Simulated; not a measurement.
All-electron atom: Lr I in [Rn] 5f14 7s2 7p1 (the NIST ground configuration).

All-electron calculation, scalar-relativistic Kohn-Sham, r2SCAN, spin-unpolarised, spherical densities, finite nucleus; meta-GGA in the generalised Kohn-Sham scheme; Fermi nuclear charge, rms radius 5.95 fm (estimated from 0.836 A^(1/3) + 0.57 fm); hard spherical wall at 2 bohr. Program: a radial shooting solver on a logarithmic mesh with Libxc functionals.

Energy parts (hartree):
total: -37468.7992
kinetic: 46717.4140
electron-nucleus: -97596.3298
Hartree: 13997.4393
exchange-correlation: -587.3228

Orbitals (lengths in bohr, moments of r in powers of bohr):
\begin{tabular}{lrrr}
orbital & occ. & eigenvalue (hartree) & <r> \\ \hline
1s & 2 & -5652.758 & 0.01142 \\
2s & 2 & -1105.052 & 0.04789 \\
2p & 6 & -874.4866 & 0.04634 \\
3s & 2 & -287.1040 & 0.1240 \\
3p & 6 & -224.5239 & 0.1311 \\
3d & 10 & -179.4063 & 0.1202 \\
4s & 2 & -75.96116 & 0.2659 \\
4p & 6 & -55.59195 & 0.2916 \\
4d & 10 & -38.31913 & 0.3014 \\
4f & 14 & -21.20646 & 0.2904 \\
5s & 2 & -15.75202 & 0.5397 \\
5p & 6 & -9.26914 & 0.6173 \\
5d & 10 & -3.36091 & 0.7176 \\
6s & 2 & -0.40606 & 1.111 \\
6p & 6 & 1.42452 & 1.211 \\
5f & 14 & 1.99044 & 0.9250 \\
6d & 0 & 3.61143 & 1.259 \\
7s & 2 & 6.33646 & 1.238 \\
6f & 0 & 6.55905 & 1.190 \\
7p & 1 & 8.69730 & 1.212 \\
\end{tabular}

The highest occupied level is 7p at 236.67 eV. The configuration is held as typed, so some empty levels lie below it. The electron density at the nucleus is 1.782e+07 e/bohr^3 (large components only). The density falls to 0.001 e/bohr^3 at r = 1.98 bohr.

Run time: the run behind this took 0.12 s of wall time on one thread (processor not recorded).
